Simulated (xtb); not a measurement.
xtb input (GFN2-xTB):

```bash
xtb mol.xyz --gfn 2 --sp --chrg 1 --uhf 1
```
mol.xyz:
```
6

Si     0.02753975     1.03862246     0.71309319
H     -0.36034013     2.35242851     0.12511369
Si    -0.00151251    -0.91693400    -0.54917638
H      0.92469477    -0.82780926    -1.70569212
H     -1.36482314    -1.21305851    -1.05615390
H      0.43608710    -2.01519925     0.34189710
```

Output:

```
           -------------------------------------------------
          |                Calculation Setup                |
           -------------------------------------------------

           -------------------------------------------------
          |                 G F N 2 - x T B                 |
           -------------------------------------------------

        Reference                      10.1021/acs.jctc.8b01176
      * Hamiltonian:
        H0-scaling (s, p, d)           1.850000    2.230000    2.230000
        zeta-weighting                 0.500000
      * Dispersion:
        s8                             2.700000
        a1                             0.520000
        a2                             5.000000
        s9                             5.000000
      * Repulsion:
        kExp                           1.500000    1.000000
        rExp                           1.000000
      * Coulomb:
        alpha                          2.000000
        third order                    shell-resolved
        anisotropic                    true
        a3                             3.000000
        a5                             4.000000
        cn-shift                       1.200000
        cn-exp                         4.000000
        max-rad                        5.000000

          ...................................................
          :                      SETUP                      :
          :.................................................:
          :  # basis functions                  24          :
          :  # atomic orbitals                  22          :
          :  # shells                           10          :
          :  # electrons                        11          :
          :  max. iterations                   250          :
          :  Hamiltonian                  GFN2-xTB          :
          :  restarted?                      false          :
          :  GBSA solvation                  false          :
          :  PC potential                    false          :
          :  electronic temp.          300.0000000     K    :
          :  accuracy                    1.0000000          :
          :  -> integral cutoff          0.2500000E+02      :
          :  -> integral neglect         0.1000000E-07      :
          :  -> SCF convergence          0.1000000E-05 Eh   :
          :  -> wf. convergence          0.1000000E-03 e    :
          :  Broyden damping             0.4000000          :
          :  net charge                          1          :
          :  unpaired electrons                  1          :
          ...................................................

 iter      E             dE          RMSdq      gap      omega  full diag
   1     -4.9918257 -0.499183E+01  0.122E+01    0.76       0.0  T
   2     -5.0294645 -0.376389E-01  0.834E+00    0.79       1.0  T
   3     -5.0227892  0.667535E-02  0.368E+00    0.80       1.0  T
   4     -5.0256889 -0.289973E-02  0.203E+00    1.06       1.0  T
   5     -5.0340169 -0.832794E-02  0.350E-01    0.97       1.0  T
   6     -5.0341845 -0.167642E-03  0.241E-01    0.97       1.0  T
   7     -5.0342213 -0.367566E-04  0.430E-02    0.98       1.0  T
   8     -5.0342223 -0.107957E-05  0.256E-02    0.98       1.6  T
   9     -5.0342225 -0.156196E-06  0.788E-03    0.97       5.2  T
  10     -5.0342225 -0.563416E-07  0.230E-03    0.98      17.8  T
  11     -5.0342225 -0.536437E-08  0.836E-04    0.98      48.8  T
  12     -5.0342225 -0.127229E-09  0.278E-04    0.98     146.9  T

   *** convergence criteria satisfied after 12 iterations ***

         #    Occupation            Energy/Eh            Energy/eV
      -------------------------------------------------------------
         1        2.0000           -0.9684757             -26.3536
         2        2.0000           -0.8366950             -22.7676
         3        2.0000           -0.6191531             -16.8480
         4        2.0000           -0.6126021             -16.6698
         5        2.0000           -0.6073504             -16.5268
         6        1.0000           -0.5380746             -14.6418 (HOMO)
         7                         -0.5022374             -13.6666 (LUMO)
         8                         -0.4220037             -11.4833
         9                         -0.4079263             -11.1002
        10                         -0.3888885             -10.5822
        11                         -0.3740289             -10.1778
       ...                                ...                  ...
        22                          0.5203057              14.1582
      -------------------------------------------------------------
                  HL-Gap            0.0358372 Eh            0.9752 eV
             Fermi-level           -0.5464343 Eh          -14.8692 eV

 SCC (total)                   0 d,  0 h,  0 min,  0.003 sec
 SCC setup                      ...        0 min,  0.000 sec (  3.186%)
 Dispersion                     ...        0 min,  0.000 sec (  1.262%)
 classical contributions        ...        0 min,  0.000 sec (  0.776%)
 integral evaluation            ...        0 min,  0.001 sec ( 15.837%)
 iterations                     ...        0 min,  0.002 sec ( 57.409%)
 molecular gradient             ...        0 min,  0.001 sec ( 17.781%)
 printout                       ...        0 min,  0.000 sec (  3.472%)

         :::::::::::::::::::::::::::::::::::::::::::::::::::::
         ::                     SUMMARY                     ::
         :::::::::::::::::::::::::::::::::::::::::::::::::::::
         :: total energy              -4.996930947098 Eh    ::
         :: gradient norm              0.029631133302 Eh/a0 ::
         :: HOMO-LUMO gap              0.975180018047 eV    ::
         ::.................................................::
         :: SCC energy                -5.034222008689 Eh    ::
         :: -> isotropic ES            0.113522285682 Eh    ::
         :: -> anisotropic ES         -0.009802009460 Eh    ::
         :: -> anisotropic XC         -0.005078925103 Eh    ::
         :: -> dispersion             -0.002242596034 Eh    ::
         :: repulsion energy           0.037291061591 Eh    ::
         :: add. restraining           0.000000000000 Eh    ::
         :: total charge               1.000000000000 e     ::
         :::::::::::::::::::::::::::::::::::::::::::::::::::::

           -------------------------------------------------
          |                Property Printout                |
           -------------------------------------------------

    * Orbital Energies and Occupations

         #    Occupation            Energy/Eh            Energy/eV
      -------------------------------------------------------------
         1        2.0000           -0.9684757             -26.3536
         2        2.0000           -0.8366950             -22.7676
         3        2.0000           -0.6191531             -16.8480
         4        2.0000           -0.6126021             -16.6698
         5        2.0000           -0.6073504             -16.5268
         6        1.0000           -0.5380746             -14.6418 (HOMO)
         7                         -0.5022374             -13.6666 (LUMO)
         8                         -0.4220037             -11.4833
         9                         -0.4079263             -11.1002
        10                         -0.3888885             -10.5822
        11                         -0.3740289             -10.1778
        12                         -0.3241917              -8.8217
        13                         -0.3220981              -8.7647
        14                         -0.3063519              -8.3363
        15                         -0.3048506              -8.2954
Note: The following floating-point exceptions are signalling: IEEE_UNDERFLOW_FLAG IEEE_DENORMAL
normal termination of xtb
        16                         -0.2423416              -6.5944
        17                         -0.2183048              -5.9404
       ...                                ...                  ...
        22                          0.5203057              14.1582
      -------------------------------------------------------------
                  HL-Gap            0.0358372 Eh            0.9752 eV
             Fermi-level           -0.5464343 Eh          -14.8692 eV

     #   Z          covCN         q      C6AA      α(0)
     1  14 Si       1.847     0.526   178.368    28.382
     2   1 H        0.910     0.067     2.122     2.279
     3  14 Si       3.675     0.436    98.910    19.056
     4   1 H        0.912    -0.012     3.274     2.830
     5   1 H        0.912    -0.012     3.274     2.830
     6   1 H        0.913    -0.006     3.162     2.781

 Mol. C6AA /au·bohr⁶  :        898.102897
 Mol. C8AA /au·bohr⁸  :      48420.140553
 Mol. α(0) /au        :         58.159432

Wiberg/Mayer (AO) data.
largest (>0.10) Wiberg bond orders for each atom

 ---------------------------------------------------------------------------
     #   Z sym  total        # sym  WBO       # sym  WBO       # sym  WBO
 ---------------------------------------------------------------------------
     1  14 Si   2.020 --     2 H    0.924     3 Si   0.911
     2   1 H    0.995 --     1 Si   0.924
     3  14 Si   3.578 --     1 Si   0.911     5 H    0.870     4 H    0.870
                             6 H    0.861
     4   1 H    0.999 --     3 Si   0.870
     5   1 H    0.999 --     3 Si   0.870
     6   1 H    1.000 --     3 Si   0.861
 ---------------------------------------------------------------------------

Topologies differ in total number of bonds
Writing topology from bond orders to xtbtopo.mol

molecular dipole:
                 x           y           z       tot (Debye)
 q only:       -0.014       0.642       0.330
   full:       -0.073       0.804       0.220       2.127
molecular quadrupole (traceless):
                xx          xy          yy          xz          yz          zz
 q only:       -2.957      -0.249       3.899       0.045       3.221      -0.942
  q+dip:       -3.382      -0.648       4.714       0.188       2.615      -1.332
   full:       -1.149       0.080       3.170      -0.768       2.706      -2.021

           -------------------------------------------------
          | TOTAL ENERGY               -4.996930947098 Eh   |
          | GRADIENT NORM               0.029631133302 Eh/α |
          | HOMO-LUMO GAP               0.975180018047 eV   |
           -------------------------------------------------

------------------------------------------------------------------------
------------------------------------------------------------------------
 total:
 SCF:
```
